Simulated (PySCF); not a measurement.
Molecule: `Fc1cc[se]c1Cl`, C₄H₂ClFSe.

Bonds (- single, = double, # triple, : aromatic): F1-C2, C2:C3, C3:C4, C4:Se5, Se5:C6, C6-Cl7, C6:C2. C3 carries H8; C4 carries H9.

Frames of a GFN2-xTB Langevin trajectory at 200 K; GIAO PBE0/pcSseg-1 shieldings in PySCF 2.14.0 with density-fitted response routines, gas phase, non-relativistic; equivalent atoms averaged within each frame.

δ = σ(ref) − σ, references computed at the same level: $^{19}$F (σref 170.95) against CFCl3; $^{13}$C (σref 186.93), $^{1}$H (σref 31.72) vs TMS; $^{77}$Se (σref 1758.31) against Me2Se; $^{35}$Cl (σref 949.78) vs HCl. The references are static minima.

Q: How do the shifts (ppm) fluctuate along the trajectory?

A: 
```tsv
time (fs)	F1	C2	C4	C6	C3	Se5	Cl7	H9	H8
optimised geometry	-131.2	162.8	137.3	133.8	126.1	575	175	7.37	7.01
250	-133.4	163.9	133.6	133.5	130.7	560	182	7.35	7.28
425	-132.8	163.4	138.2	127.8	130.6	514	174	7.35	7.10
625	-123.9	164.3	135.5	136.8	126.4	554	172	6.50	7.91
800	-115.9	160.1	140.4	130.6	125.0	540	214	7.73	7.08
1000	-133.2	160.9	135.1	138.2	126.6	671	172	7.25	7.50
mean of frames	-127.8	162.5	136.6	133.4	127.8	568	183	7.24	7.37
standard deviation	7.8	1.9	2.7	4.3	2.6	61	18	0.45	0.34
```

5 frames give an uncertainty of the mean of about the standard deviation over 2.2 at best, since frames this close in time may not be independent; classical motion lacks zero-point vibration, and the reference would need the same averaging.

Cost: 6 timed runs behind this (PBE0/pcSseg-1 NMR shielding; inputs of 9 atoms) needed 16 to 22 s of wall time each (median 17 s), on one thread of Intel Xeon Platinum 8488C (where recorded). Some hosts were shared, so the times are rough.
